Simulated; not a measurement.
Calculated with an electronic-structure code (gas phase, PBE0-D4/def2-TZVP geometries, no zero-point term in ΔE). CBS: MP2 limit from def2 TZ/QZ plus the TZ coupled-cluster correction, frozen cores. This one scheme is used for every species. Functionals use def2-TZVPP. B3LYP here is the variant with VWN-RPA as its local correlation; programs differ in this. Each species was taken in one conformer, which may not be the lowest.

`CO[SiH](N)[SiH3]` + H–F → `CO[SiH](F)[SiH3]` + NH₃  (ligand exchange at the Si–N bond)

`CO[SiH](N)[SiH3]`:

Cartesian coordinates in Å:
```
C -0.981 -1.289 -1.295
O 0.014 -0.328 -1.542
Si 0.825 0.457 -0.339
N 1.813 -0.508 0.669
Si -0.683 1.527 1.113
H -1.408 -1.599 -2.251
H -0.571 -2.174 -0.795
H -1.792 -0.885 -0.674
H 1.700 1.389 -1.088
H 1.460 -0.967 1.492
H 2.680 -0.911 0.354
H -0.026 2.680 1.786
H -1.890 2.026 0.397
H -1.141 0.583 2.175
```

H–F:

Z-matrix (Å, degrees):
```
F
H 1 0.920
```

`CO[SiH](F)[SiH3]`:

```xyz
12

C    -0.199    1.310   -1.865
O     0.084    0.243   -0.983
Si   -0.401    0.159    0.570
F    -1.988   -0.058    0.651
Si    0.686   -1.679    1.521
H    -0.156    2.278   -1.352
H     0.547    1.304   -2.661
H    -1.191    1.190   -2.309
H    -0.157    1.468    1.239
H     2.154   -1.442    1.514
H     0.237   -1.859    2.927
H     0.383   -2.913    0.749
```

NH₃:

Cartesian coordinates in Å:
```
N -0.160 -0.076 0.219
H 0.006 0.923 0.203
H 0.746 -0.528 0.241
H -0.592 -0.319 -0.664
```

CCSD(T)/CBS gives -85.6 kJ/mol.

Task: Another level gave -86.4 kJ/mol. Which?
A. r2SCAN/def2-TZVPP
B. PBE-D4/def2-TZVPP
C. B3LYP/def2-TZVPP
D. CCSD(T)/def2-TZVPP

Result: D. CCSD(T)/def2-TZVPP -86.4, PBE-D4 -81.4, B3LYP -98.5, r2SCAN -91.5 kJ/mol.

Largest T1 diagnostic among the species: 0.012.

In def2-TZVPP, CCSD(T) changes the Hartree–Fock value by +20.1 kJ/mol (the triples alone add +2.9 kJ/mol) and MP2 changes it by +23.1 kJ/mol. The D4 term adds +9.4 kJ/mol with B3LYP and +5.3 kJ/mol with PBE0; it sums over pairs of atoms, weighted by their polarisabilities, and B3LYP, whose exchange is more repulsive, gets the larger term.

CCSD(T)/CBS has its own doubt, a few kJ/mol and more with outer-core shells, so smaller differences from it don't rank the levels.

Wall-clock times of runs on species here (2 to 14 atoms): PBE0-D4/def2-TZVPP single point (4 runs), 0.15 to 3.5 s each on 2 to 4 threads, plus one NVIDIA H100 GPU for one of the runs; PBE-D4/def2-TZVPP single point (4 runs), 0.2 to 3.3 s each on 2 to 4 threads, plus one NVIDIA H100 GPU for one of the runs; PBE0-D4/def2-TZVP vibrational analysis (3 runs), 1.2 s to 2.8 min each on 2 to 4 threads; PBE0-D4/def2-TZVP relaxation (4 runs), 0.76 to 49 s each on 2 to 4 threads, plus one NVIDIA H100 GPU for one of the runs. They ran on AMD EPYC 7R13 or Arm Neoverse V1 (where recorded). Some hosts and some GPUs were shared with other jobs. The program was a development build.
